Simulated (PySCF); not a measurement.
Computed structure and properties of [Lu(NH3)8]3+

System: [Lu(NH3)8]3+ (singlet in the valence; each metal's 4f electrons, 14 of them, lie in its core potential, out of spins and levels); start: template (S8). Method: PySCF 2.14.0, RKS BP86, Lu lcecp-1-SVP with ECP60, N def2-SVP, H def2-SVP; non-relativistic Hamiltonian with scalar-relativistic core potentials where named; density fitting; no spin-orbit coupling.

Input of the relaxation:

```python
mol = gto.M(atom='''
Lu    -0.00000     0.00000    -0.00000
N      2.13040    -0.00000     1.27930
H      2.05280    -0.46960     2.18150
H      2.89030    -0.46960     0.78690
H      2.47160     0.93920     1.48420
N     -0.00000     2.13040     1.27930
H      0.46960     2.05280     2.18150
H      0.46960     2.89030     0.78690
H     -0.93920     2.47160     1.48420
N     -2.13040    -0.00000     1.27930
H     -2.05280     0.46960     2.18150
H     -2.89030     0.46960     0.78690
H     -2.47160    -0.93920     1.48420
N      0.00000    -2.13040     1.27930
H     -0.46960    -2.05280     2.18150
H     -0.46960    -2.89030     0.78690
H      0.93920    -2.47160     1.48420
N      1.50640     1.50640    -1.27930
H      2.37580     1.71170    -0.78690
H      1.78360     1.11950    -2.18150
H      1.08360     2.41170    -1.48420
N     -1.50640     1.50640    -1.27930
H     -1.71170     2.37580    -0.78690
H     -1.11950     1.78360    -2.18150
H     -2.41170     1.08360    -1.48420
N     -1.50640    -1.50640    -1.27930
H     -2.37580    -1.71170    -0.78690
H     -1.78360    -1.11950    -2.18150
H     -1.08360    -2.41170    -1.48420
N      1.50640    -1.50640    -1.27930
H      1.71170    -2.37580    -0.78690
H      1.11950    -1.78360    -2.18150
H      2.41170    -1.08360    -1.48420''',
    basis={'Lu': 'lcecp-1-SVP', 'N': 'def2-SVP', 'H': 'def2-SVP'},
    ecp={'Lu': 'lcecp-1-SVP'},
    charge=3, spin=0)
mf = dft.RKS(mol, xc='B88,P86')
mf.grids.atom_grid = (50, 194)  # f atoms: unpruned, at least (60, 302)
mf = mf.density_fit()  # fitting sets: Lu AutoAux, N def2-universal-JKFIT, H def2-universal-JKFIT
mf.conv_tol = 1e-08; mf.max_cycle = 55
mf.kernel(dm0)  # dm0: converged density of the start geometry
# quasi-Newton relaxation in Cartesian coordinates to a largest gradient under 0.00045 Eh/bohr, steps kept in the point group
```

Run from Python with OMP_NUM_THREADS=8; the lines above give its settings. Where DIIS fails, smearing, a level shift and second-order steps follow.
It took 5.5 min on 8 threads of Arm Neoverse V1 (shared host), from the converged density of the start.

Course of the relaxation:

| step | energy above end (eV) | largest force component within the symmetry (eV/Å) |
| --- | --- | --- |
| 0 | 0.6808 | 0.738 |
| 1 | 0.4239 | 0.214 |
| 2 | 0.2385 | 0.254 |
| 3 | 0.1655 | 0.323 |
| 4 | 0.1174 | 0.205 |
| 5 | 0.0914 | 0.055 |
| 6 | 0.0795 | 0.046 |
| 7 | 0.0686 | 0.072 |
| 19 | 0.0028 | 0.031 |
| 20 | 0.0025 | 0.011 |
| 21 | 0.0016 | 0.009 |
| 22 | 0.0007 | 0.011 |
| 23 | 0.0004 | 0.007 |
| 24 | 0.0000 | 0.004 |
(The steps between are left out.)

Relaxed geometry (S8):

```xyz
33

Lu    0.0000    0.0000    0.0006
N     2.1368    0.0625    1.4197
H     1.9811    0.0049    2.4430
H     2.8131   -0.7035    1.2500
H     2.7220    0.9121    1.3271
N    -0.0625    2.1368    1.4197
H    -0.0049    1.9811    2.4430
H     0.7035    2.8131    1.2500
H    -0.9121    2.7220    1.3271
N    -2.1368   -0.0625    1.4197
H    -1.9811   -0.0049    2.4430
H    -2.8131    0.7035    1.2500
H    -2.7220   -0.9121    1.3271
N     0.0625   -2.1368    1.4197
H     0.0049   -1.9811    2.4430
H    -0.7035   -2.8131    1.2500
H     0.9121   -2.7220    1.3271
N     1.4727    1.5499   -1.4194
H     2.4923    1.4853   -1.2487
H     1.4040    1.3965   -2.4423
H     1.2873    2.5650   -1.3296
N    -1.5499    1.4727   -1.4194
H    -1.4853    2.4923   -1.2487
H    -1.3965    1.4040   -2.4423
H    -2.5650    1.2873   -1.3296
N    -1.4727   -1.5499   -1.4194
H    -2.4923   -1.4853   -1.2487
H    -1.4040   -1.3965   -2.4423
H    -1.2873   -2.5650   -1.3296
N     1.5499   -1.4727   -1.4194
H     1.4853   -2.4923   -1.2487
H     1.3965   -1.4040   -2.4423
H     2.5650   -1.2873   -1.3296
```

| contact | Å |
| --- | --- |
| Lu1–N2 (NH3) | 2.566 |
| Lu1–N6 (NH3) | 2.566 |
| Lu1–N10 (NH3) | 2.566 |
| Lu1–N14 (NH3) | 2.566 |
| Lu1–N18 (NH3) | 2.567 |
| Lu1–N22 (NH3) | 2.567 |
| Lu1–N26 (NH3) | 2.567 |
| Lu1–N30 (NH3) | 2.567 |

On the finer grid (75, 302):

- HOMO: -18.59 eV
- LUMO: -11.68 eV
- Dipole about the centre of mass: 0.00 D
- Set of Mulliken populations of Lu1 outside the core potential: s 2.43, p 6.74, d 1.51, f 0.03
- D3(BJ) dispersion energy (not in the energies): -1.455 eV

```csv
atom,Mulliken (e),Löwdin (e),spin (e)
Lu1,0.29,0.17,0.00
N2,-0.24,-0.02,0.00
H3,0.19,0.13,0.00
H4,0.19,0.13,0.00
H5,0.19,0.13,0.00
N6,-0.24,-0.02,0.00
H7,0.19,0.13,0.00
H8,0.19,0.13,0.00
H9,0.19,0.13,0.00
N10,-0.24,-0.02,0.00
H11,0.19,0.13,0.00
H12,0.19,0.13,0.00
H13,0.19,0.13,0.00
N14,-0.24,-0.02,0.00
H15,0.19,0.13,0.00
H16,0.19,0.13,0.00
H17,0.19,0.13,0.00
N18,-0.24,-0.02,0.00
H19,0.19,0.13,0.00
H20,0.19,0.13,0.00
H21,0.19,0.13,0.00
N22,-0.24,-0.02,0.00
H23,0.19,0.13,0.00
H24,0.19,0.13,0.00
H25,0.19,0.13,0.00
N26,-0.24,-0.02,0.00
H27,0.19,0.13,0.00
H28,0.19,0.13,0.00
H29,0.19,0.13,0.00
N30,-0.24,-0.02,0.00
H31,0.19,0.13,0.00
H32,0.19,0.13,0.00
H33,0.19,0.13,0.00
```

The 4f levels lie in the core potential and are missing.

On the grid (50, 194), as all that follows. Harmonic modes: a minimum within the noise of the softest modes; lowest 46 cm⁻¹ (negative: unstable), highest 3422 cm⁻¹, zero-point energy 8.112 eV.

Taking off one NH3 (charge 0, singlet; the rest: singlet) in vacuum, both parts rigid, costs 1.83 eV; the small basis without counterpoise inflates it. Parting with an electron moved from the ligand to the metal can be far cheaper, even downhill.

Rigid scan of NH3 along the line from its metal, all other atoms held (where the atom bridges, its other bond changes as well):

(distance to N2 (Å), energy (eV)): (2.27, 0.235), (2.37, 0.088), (2.47, 0.019), (2.57, 0.000), (2.67, 0.015), (2.77, 0.050), (2.97, 0.153)

One start shape was tried, so this needn't be the lowest isomer.

An lcecp potential fixes the number of 4f electrons, so in runs with it no electron can move into or out of that shell.
